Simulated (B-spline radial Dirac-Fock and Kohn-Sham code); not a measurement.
**Electron momentum distribution of Am¹⁰⁺: Compton profiles**

System: americium as Am¹⁰⁺, [Xe] 4f14 5d10 5f3 6s2 6p2.

Level of theory: the impulse approximation on relativistic Hartree-Fock (Dirac-Fock) wave functions, averaged over the configuration; a radial atomic solver. pz is in atomic units of momentum; subshell profiles are per electron, for a selection of subshells; open shells are spread over both j values by their weights.

```tsv
pz	J total	J 2s1/2	J 5d3/2	J 5d5/2	J 6p3/2
0	7.141	0.0254	0.130	0.134	0.319
0.2	7.099	0.0254	0.130	0.134	0.319
0.3	7.048	0.0254	0.130	0.134	0.318
0.4	6.979	0.0254	0.130	0.134	0.315
0.5	6.892	0.0254	0.130	0.134	0.310
0.6	6.790	0.0254	0.130	0.134	0.302
0.8	6.552	0.0254	0.130	0.134	0.275
1	6.289	0.0253	0.129	0.133	0.234
1.2	6.024	0.0253	0.129	0.133	0.185
1.4	5.772	0.0253	0.128	0.131	0.136
1.6	5.540	0.0252	0.126	0.129	0.0940
1.8	5.324	0.0252	0.123	0.126	0.0629
2	5.118	0.0251	0.119	0.121	0.0434
2.5	4.593	0.0250	0.104	0.104	0.0284
3	4.031	0.0248	0.0831	0.0816	0.0276
4	3.038	0.0243	0.0416	0.0386	0.0148
5	2.439	0.0237	0.0165	0.0148	0.00488
7	1.814	0.0222	0.00590	0.00602	0.00297
10	1.138	0.0194	0.00441	0.00418	0.000927
15	0.5650	0.0140	0.000715	0.000637	0.000315
20	0.3249	0.00910	0.000414	0.000430	0.000164
30	0.1322	0.00299	0.000236	0.000218	2.31e-05
40	0.06405	0.000991	7.35e-05	6.15e-05	2.04e-05
60	0.02118	0.000600	6.89e-06	4.94e-06	7.03e-06
100	0.005118	0.000357	< 1e-6	< 1e-6	< 1e-6
```

J(0) = 7.141. The 6s1/2 subshell gives the largest part, 12 %.

Mean momentum ⟨p⟩ by subshell (a.u.): 1s1/2 119, 2s1/2 42.1, 2p1/2 54.4, 2p3/2 42.9, 3s1/2 20.7, 3p1/2 24.7, 3p3/2 21.2, 3d3/2 25.5, 3d5/2 24.5, 4s1/2 11.1, 4p1/2 12.5, 4p3/2 11.1, 4d3/2 12.5, 4d5/2 12.1, 4f5/2 13.3, 4f7/2 13.1, 5s1/2 5.66, 5p1/2 6.09, 5p3/2 5.45, 5d3/2 5.65, 5d5/2 5.46, 5f5/2 4.92, 5f7/2 4.85, 6s1/2 2.86, 6p1/2 3.00, 6p3/2 2.72.

Values without a named source are computed, but for edge energies of neutral atoms, which are taken from tables.
